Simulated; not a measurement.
A set of 12 reactions (group exchange), with CCSD(T)/CBS values in kJ/mol:

| reaction | ΔE |
| --- | --- |
| `CB(O)CN` + `C=[Se]` → `CB(O)C=[Se]` + CH₃NH₂ | -35.0 |
| `C=C=[C](F)[SnH3]` + `C#CC(O)Cl` → `C#C[CH](Cl)[SnH3]` + `C=C=C(O)F` | -9.5 |
| `C[O][Ge][NH2]` + `NC(O)O` → `[NH2][Ge][OH]` + `COC(N)O` | -3.1 |
| `FC[SiH3]` + `[SiH3]CI` → `FC[SiH2]CI` + SiH₄ | -7.2 |
| `CO[SiH](C)F` + `BC` → `BC[SiH](C)F` + CH₃OH | 96.2 |
| `C/C(Cl)=C(\F)[SiH3]` + `C[Si](C)(O)Cl` → `C[Si](O)([SiH3])Cl` + `C/C(F)=C(/C)Cl` | 32.3 |
| `[F][Hf]([F])([F])[Cl]` + `Ic1cccc2ccccc12` → `[F][Hf]([F])([F])[I]` + `Clc1cccc2ccccc12` | 27.8 |
| `[SiH3][SiH2][SiH2][GeH2][SiH2][SiH3]` + `[SiH3][SiH2][SiH3]` → `[SiH3][SiH2][SiH2][SiH3]` + `[SiH3][SiH2][GeH2][SiH2][SiH3]` | 2.0 |
| `FC[SiH2]CBr` + `CC=N` → `CC(=N)CBr` + `FC[SiH3]` | 15.9 |
| `[Cl][InH][SeH]` + `C=C(N)CN` → `C=C([SeH])CN` + `[NH2][InH][Cl]` | 95.7 |
| `[SiH3][SiH2][SiH2][GeH2][SiH2][SiH3]` + `[SiH3][GeH3]` → `[SiH3][SiH2][GeH2][SiH2][GeH3]` + `[SiH3][SiH2][SiH3]` | 2.7 |
| `OC(O)[O][GeH3]` + `C[SiH2]Cl` → `C[SiH](Cl)[GeH3]` + `OC(O)O` | 11.1 |

Gas-phase electronic energies from the program, PBE0-D4/def2-TZVP geometries. CBS: MP2 limit from def2 TZ/QZ plus the TZ coupled-cluster correction, frozen cores. This one scheme is used for every species. Double bonds are as drawn, so ΔE can hold a change between cis and trans. Functionals use def2-TZVPP. B3LYP here is the variant with VWN-RPA as its local correlation; programs differ in this. def2 core potentials past Kr. For Br, Ge, Hf, I, In, Se, Sn outer-core shells are correlated without core-valence functions, which leaves a few kJ/mol of doubt a bond. Scalar relativity is left out up to krypton. Each species was taken in one conformer, which may not be the lowest.

Task: Give the mean, mean absolute and largest difference (level minus CCSD(T)/CBS, kJ/mol) for: r2SCAN-D4, PBE0-D4, B3LYP-D4, ωB97X-V, PBE, r2SCAN, PBE0, HF/def2-TZVPP, CCSD/def2-TZVPP, CCSD(T)/def2-TZVPP, HF/def2-QZVPP, SCS-MP2/def2-QZVPP, HF/CBS(def2), CCSD/CBS(def2). (Estimate.)

Result: Computed: 
| level | mean | mean absolute | largest |
| --- | --- | --- | --- |
| r2SCAN-D4 | -0.4 | 2.8 | 13.0 |
| PBE0-D4 | -2.5 | 5.6 | 16.9 |
| B3LYP-D4 | 0.7 | 2.3 | 11.1 |
| ωB97X-V | 0.3 | 3.0 | 9.2 |
| PBE | -3.4 | 6.3 | -14.2 |
| r2SCAN | -0.5 | 3.3 | 13.7 |
| PBE0 | -2.5 | 6.5 | 19.3 |
| HF/def2-TZVPP | 4.4 | 10.3 | 31.1 |
| CCSD/def2-TZVPP | 0.6 | 2.1 | 6.2 |
| CCSD(T)/def2-TZVPP | 0.1 | 1.3 | 5.2 |
| HF/def2-QZVPP | 4.7 | 10.3 | 30.4 |
| SCS-MP2/def2-QZVPP | 1.1 | 3.1 | 12.3 |
| HF/CBS(def2) | 4.7 | 10.3 | 30.3 |
| CCSD/CBS(def2) | 0.6 | 1.5 | 4.2 |

The largest T1 diagnostic in the set is 0.016, for `[F][Hf]([F])([F])[Cl]` (customary mark 0.02).

CCSD(T)/CBS is a level of theory with its own doubt, and the functionals carry their triple-zeta basis error, so these figures describe this set and don't rank the functionals.

Wall-clock times of runs on species here (4 to 20 atoms): PBE0-D4/def2-TZVPP single point (45 runs), 0.45 to 22 s each on 2 to 4 threads, plus one NVIDIA H100 GPU for 6 of the runs; B3LYP-D4/def2-TZVPP single point (45 runs), 0.65 to 18 s each on 2 to 4 threads, plus one NVIDIA H100 GPU for 6 of the runs; wB97X-V/def2-TZVPP single point (45 runs), 1.4 to 14 s each on 2 to 4 threads, plus one NVIDIA H100 GPU for 6 of the runs; CCSD(T)/def2-QZVPP single point (4 runs), 6.5 to 87 s each on 2 to 4 threads, plus one NVIDIA H100 GPU for one of the runs; PBE0-D4/def2-TZVP relaxation (45 runs), 2 to 75 s each on 2 to 4 threads, plus one NVIDIA H100 GPU for 8 of the runs; PBE0-D4/def2-TZVP vibrational analysis (27 runs), 9 s to 3.6 min each on 2 to 4 threads. They ran on various AMD EPYC, Arm Neoverse and Intel Xeon processors (where recorded). Some hosts and some GPUs were shared with other jobs. The program was a development build.
